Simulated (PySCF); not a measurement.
# How methods differ on the ionisation energy of Ra(63+)

Ra(63+) [Ar] 3d7 (4F) → Ra(64+) [Ar] 3d6 (5D), as a difference of total energies. Calculation: PySCF 2.14, in an even-tempered Gaussian basis (17 s from 18 bohr⁻², ratio 2.5; 13 p from 23 bohr⁻², ratio 2.5; 7 d from 23 bohr⁻², ratio 2.5; 4 f from 91 bohr⁻², ratio 2.7; 3 g from 140 bohr⁻², ratio 2.7); scalar relativity by spin-free X2C-1e. Correlated levels: outer shells: [Ne] frozen; virtual orbitals above 40 to 60 times the deepest correlated orbital energy dropped. The calculations carry no spin-orbit coupling.

| method | ionisation energy (eV) |
| --- | --- |
| UHF | 7111.3 |
| LDA | 7109.3 |
| PBE | 7111.1 |
| PBE0 | 7111.7 |
| r2SCAN | 7113.8 |
| B2PLYP | 7112.2 |
| r2SCANh | 7113.8 |
| MP2 (outer shells) | 7112.4 |
| SCS-MP2 (outer shells) | 7112.6 |

Spin-orbit coupling is strong in these open shells (close to jj coupling). The scalar numbers leave it out and a first-order estimate fails, so it can dominate the gap to the real levels.

Breit and QED terms and the two-electron picture change are absent.

For comparison: 7056 ± 19 eV (theoretical estimate listed by NIST; NIST Atomic Spectra Database, ionization energies).
